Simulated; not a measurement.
`CC#[C][Zn][Cl]` + HCl → `[Cl][Zn][Cl]` + `C#CC` at 700 K and 1 bar (ligand exchange at a Zn–C bond).

Isolated molecules relaxed with PBE0-D4/def2-TZVP; ΔE leaves out vibrations. CBS: MP2 limit from def2 TZ/QZ plus the TZ coupled-cluster correction, frozen cores. This one scheme is used for every species. Scalar relativity is left out up to krypton.

| species | CCSD(T)/CBS energy (Eh) | H − E (kJ/mol) | S (J/(mol·K)) |
| --- | --- | --- | --- |
| `CC#[C][Zn][Cl]` | -2354.13195 | 193.4 | 435.7 |
| HCl | -460.38127 | 38.4 | 211.8 |
| `[Cl][Zn][Cl]` | -2698.04832 | 44.5 | 327.5 |
| `C#CC` | -116.49627 | 191.4 | 312.9 |

H − E and S are ideal-gas, rigid-rotor, harmonic terms from PBE0-D4/def2-TZVP. 1 Eh = 2625.50 kJ/mol, R = 8.31446 J/(mol·K).

Q: By hand: ΔE, ΔH, ΔS and ΔG.

A: ΔE = (-2698.04832) + (-116.49627) − (-2354.13195) − (-460.38127) = -0.03137 Eh = -82.4 kJ/mol. Δ(H − E) = 44.5 + 191.4 − 193.4 − 38.4 = 4.1, so ΔH = -78.3 kJ/mol. ΔS = 327.5 + 312.9 − 435.7 − 211.8 = -7.1 J/(mol·K). ΔG = -78.3 − 700 × (-7.1)/1000 = -73.3 kJ/mol.

Q: By hand: the equilibrium constant, and the temperature at which ΔG would vanish if ΔH and ΔS stayed fixed.

A: log₁₀ K = −ΔG/(RT ln 10) = 5.5. ΔG = 0 at ΔH/ΔS = 11028 K, far beyond where these terms or the molecules hold.

The number of gas molecules stays the same, so ΔS is small and ΔH decides. A doubt of 5 kJ/mol in ΔE shifts log₁₀ K by 0.4 here. These are equilibria of isolated gas molecules and say nothing of rates. Largest T1 diagnostic: 0.014 (customary marks: 0.02 for closed shells, 0.045 for open ones).

Wall-clock times of runs on species here (2 to 8 atoms): PBE0-D4/def2-TZVP relaxation (4 runs), 0.65 to 24 s each; PBE0-D4/def2-TZVP vibrational analysis (4 runs), 1.5 s to 1.9 min each. They ran on 2 to 4 threads of Arm Neoverse V1 or Arm Neoverse V2 (where recorded). Some hosts were shared with other jobs. The program was a development build.
